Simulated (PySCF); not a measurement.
Compound: C₅H₉F₂O₂ (doublet state).
Structure used (GFN2-xTB), in Å, numbered top down from 1:
```
atom  x, y, z in Å
C1    -1.2472   -1.3993    1.6805
C2    -0.8585   -0.5832    0.5229
C3     0.6750   -0.3616    0.4639
O4     1.0416    0.0211   -0.8405
C5     2.4332    0.1672   -0.9996
O6    -1.5496    0.6643    0.6086
C7    -1.6627    1.3585   -0.5416
F8    -2.6825    0.8745   -1.3110
F9    -2.0034    2.6204   -0.2397
H10   -0.8626   -2.3928    1.7832
H11   -1.9105   -0.9905    2.4128
H12   -1.1308   -1.0861   -0.4236
H13    1.1829   -1.2965    0.7411
H14    0.9475    0.4164    1.1911
H15    2.5963    0.4529   -2.0365
H16    2.8285    0.9450   -0.3360
H17    2.9535   -0.7750   -0.7910
H18   -0.7596    1.3710   -1.1763
```

The hyperfine couplings belong to this conformer and change with its torsions.

Identity: `[CH2][C@H](COC)OC(F)F` [radical].

Computed, not measured: UKS B3LYP, pcH-1 on C F H O, non-relativistic, mean-field spin-orbit, GIAO (PySCF 2.14.0). One conformer (not necessarily the lowest) at the GFN2-xTB geometry, without solvent, vibrations or thermal averaging. A GFN2-xTB geometry isn't a minimum of the functional, and hyperfine couplings can be far from their values at a DFT geometry. The SCF solution wasn't tested for stability.

Largest spin populations (Mulliken): C1 (+1.08) and C2 (-0.08). No atom but C1 exceeds +0.15. The positive populations add up to 1.18 and the negative ones to -0.18, together 2S = 1. The angles at C1 add up to 360.0°, so it is planar; its axial dipolar tensor and the negative couplings of its protons fit spin in a p orbital normal to that plane.

**Question.** McConnell's relation a(H) = Q·ρ ties the coupling of a proton on a planar π carbon to the spin population of that carbon. What Q do the computed values give?

**Answer.** 
| H | C | ρ(C) | a(H) (G) | a/ρ (G) |
| --- | --- | --- | --- | --- |
| H10 | C1 | +1.082 | -22.71 | -21.0 |
| H11 | C1 | +1.082 | -23.67 | -21.9 |

These protons share one ρ (within 0.01), so their mean ratio, Q = -21.4 G, is no test of linearity. In every row coupling and population have opposite signs.

Couplings in gauss use g_iso = 2.0026.

Run time: the PySCF run behind this (18 atoms in its input) needed 2 min of wall time on one thread of Arm Neoverse V2, with a peak memory of 1.1 GiB. The host was shared with other jobs.
